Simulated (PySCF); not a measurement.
Task: Write Cartesian coordinates for 3-fluorophenylboronic acid, `B(O)(c1cc(F)ccc1)O` as optimised with PBE0-D3(BJ)/def2-SVP.

Result: 
```xyz
16
C6H6BFO2 angstrom
O      2.859    0.513    0.256
B      1.872   -0.412    0.081
O      2.232   -1.701   -0.146
C      0.338   -0.069    0.130
C     -0.139    1.240    0.293
C     -1.505    1.512    0.333
C     -2.428    0.476    0.210
C     -1.955   -0.822    0.046
F     -2.834   -1.816   -0.075
C     -0.598   -1.106    0.005
H      2.531    1.400    0.430
H      3.190   -1.807   -0.151
H      0.560    2.078    0.388
H     -1.859    2.537    0.460
H     -3.504    0.654    0.237
H     -0.268   -2.138   -0.126
```

Orientation and origin are arbitrary. Atoms count from 1 in this order. B2 (three-coordinate boron) is planar (angles 123.6°, 118.3° and 118.1°, sum 360.0°, 0.00 Å off the plane of its three neighbours). Of the pairs four or more bonds apart, H11···H13 is among the closest relative to their van der Waals radii: 2.09 Å, 87 % of the sum of Bondi's values. O1 (boron-bound oxygen) is bent (angle 113.7°). The 6-membered ring C4–C5–C6–C7–C8–C10 has internal angles of 118.3° to 121.8° (sum 720°, against 720° for a flat polygon); it is planar, 0.00 Å rms from its mean plane, widest ring torsion 0°.

Bonds between heavy atoms (Å): O1–B2 1.364, B2–O3 1.358, B2–C4 1.573, C4–C5 1.403, C5–C6 1.393, C6–C7 1.393, C7–C8 1.391, C8–F9 1.333, C8–C10 1.387, C4–C10 1.402.

Level of theory: PBE0-D3(BJ)/def2-SVP geometry optimisation, gas phase in PySCF.

Point group: near Cs, missed by 0.19 Å at most; the miss may be what the optimiser left on a soft mode. Stationary, but not proved a minimum. The numbers are those of one conformer (H–O1–B2–O3 -179°, O1–B2–O3–H 0°).

Timing: the PBE0-D3(BJ)/def2-SVP geometry optimisation behind this (16 atoms in its input) took 82 s (wall time) on one thread of Arm Neoverse V1, with a peak memory of 0.78 GiB. The host was shared with other jobs.
